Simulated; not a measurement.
Reactions of CH$_{6}$GeOSe (`C[O][GeH2][SeH]`).

Program: an electronic-structure code. Geometries: PBE0-D4/def2-TZVP. ΔE: electronic, gas phase. CBS: MP2 limit from def2 TZ/QZ plus the TZ coupled-cluster correction, frozen cores. This one scheme is used for every species. Functionals use def2-TZVPP. B3LYP here is the variant with VWN-RPA as its local correlation; programs differ in this. Elements past krypton have def2 core potentials. For Ge, I, Se outer-core shells are correlated without core-valence functions, which leaves a few kJ/mol of doubt a bond. Scalar relativity is left out up to krypton. Each species was taken in one conformer, which may not be the lowest.

```json
{"reaction": "`C[O][GeH2][SeH]` + `C[BH][GeH3]` → `C[B]([GeH3])[SeH]` + `C[O][GeH3]`", "CCSD(T)/CBS(def2) (kJ/mol)": "?"}
{"reaction": "`C[O][GeH2][SeH]` + HCl → `C[O][GeH2][Cl]` + H₂Se", "CCSD(T)/CBS(def2) (kJ/mol)": "-4"}
{"reaction": "`C[O][GeH2][SeH]` + HCl → `[Cl][GeH2][SeH]` + CH₃OH", "CCSD(T)/CBS(def2) (kJ/mol)": "?"}
{"reaction": "`C[O][GeH2][SeH]` → `C[Se][GeH2][OH]`", "CCSD(T)/CBS(def2) (kJ/mol)": "-49"}
{"reaction": "`C[O][GeH2][SeH]` → `[GeH3][SeH]` + `C=O`", "CCSD(T)/CBS(def2) (kJ/mol)": "142"}
{"reaction": "`C[O][GeH2][SeH]` + H₂O → `[OH][GeH2][SeH]` + CH₃OH", "CCSD(T)/CBS(def2) (kJ/mol)": "7"}
{"reaction": "`C[O][GeH2][SeH]` + HI → `C[O][GeH2][I]` + H₂Se", "CCSD(T)/CBS(def2) (kJ/mol)": "?"}
{"reaction": "`C[O][GeH2][SeH]` + `CCl` → `Cl[CH2][GeH2][SeH]` + CH₃OH", "CCSD(T)/CBS(def2) (kJ/mol)": "51"}
{"reaction": "`C[O][GeH2][SeH]` + H₂O → `C[O][GeH2][OH]` + H₂Se", "CCSD(T)/CBS(def2) (kJ/mol)": "36"}
{"reaction": "`C[O][GeH2][SeH]` + `BC` → `B[CH2][GeH2][SeH]` + CH₃OH", "CCSD(T)/CBS(def2) (kJ/mol)": "24"}
```

Problem. Fill in the missing values. (Estimate.)

Solution. The calculation gave: `C[O][GeH2][SeH]` + `C[BH][GeH3]` → `C[B]([GeH3])[SeH]` + `C[O][GeH3]`: -29.9 kJ/mol; `C[O][GeH2][SeH]` + HCl → `[Cl][GeH2][SeH]` + CH₃OH: -32.1 kJ/mol; `C[O][GeH2][SeH]` + HI → `C[O][GeH2][I]` + H₂Se: -15.1 kJ/mol.

Largest T1 diagnostic: 0.015, for `C=O`.

Wall-clock times of runs on species here (2 to 11 atoms): PBE0-D4/def2-TZVPP single point (21 runs), 0.2 to 9 s each on 2 to 4 threads; PBE0-D4/def2-TZVP relaxation (21 runs), 0.65 s to 3.8 min each on 2 to 4 threads, plus one NVIDIA H100 GPU for one of the runs; CCSD(T)/def2-TZVPP single point (21 runs), 0.25 s to 11 min each on 2 to 4 threads, plus one NVIDIA H100 GPU for 2 of the runs; PBE0-D4/def2-TZVP vibrational analysis (17 runs), 0.8 s to 6.6 min each on 2 to 4 threads. They ran on various AMD EPYC and Arm Neoverse processors (where recorded). Some hosts and some GPUs were shared with other jobs. The program was a development build.
